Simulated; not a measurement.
Gas-phase electronic energies from the program, PBE0-D4/def2-TZVP geometries. CCSD(T)/CBS adds triple-zeta CCSD(T) − MP2 to the extrapolated MP2 energy (def2 sets, frozen cores). DFT in def2-TZVPP. B3LYP here is the variant with VWN-RPA as its local correlation; programs differ in this. For Se outer-core shells are correlated without core-valence functions, which leaves a few kJ/mol of doubt a bond. Scalar relativity is left out up to krypton. One conformer a species, not always the lowest.

Consider the formal exchange of groups at the Se–Si bond: `C[Se][SiH2]S` + `C[Se][SiH3]` → `C[Se][SiH2][Se]C` + `[SiH3]S`.

| level | ΔE (eV) |
| --- | --- |
| r2SCAN-D4 | 0.05 |
| PBE0 | 0.05 |
| B3LYP | 0.05 |
| HF/def2-TZVPP | 0.05 |
| CCSD/def2-TZVPP | 0.03 |
| CCSD(T)/def2-TZVPP | 0.03 |
| MP2/def2-QZVPP | 0.02 |
| CCSD/CBS(def2) | 0.03 |

Question: What does CCSD(T)/CBS give? (Best estimate.)

Answer: the program gave: +0.03 eV. The listed levels differ from it by 0.02, 0.02, 0.02, 0.02, 0.00, 0.00, -0.01, 0.00 eV.

Largest T1 diagnostic among the species: 0.011.

CCSD(T)/CBS has its own doubt, a few kJ/mol and more with outer-core shells, so smaller differences from it don't rank the levels.

Wall times of runs on species here (6 to 13 atoms): PBE0-D4/def2-TZVPP single point (4 runs), 2.4 to 7 s each on 2 to 4 threads, plus one NVIDIA H100 GPU for one of the runs; PBE0-D4/def2-TZVP vibrational analysis (2 runs), 28 s to 4 min each on 2 threads. They ran on AMD EPYC 7R13 or Arm Neoverse V1 (where recorded). Some hosts and some GPUs were shared, and the program was a development build.
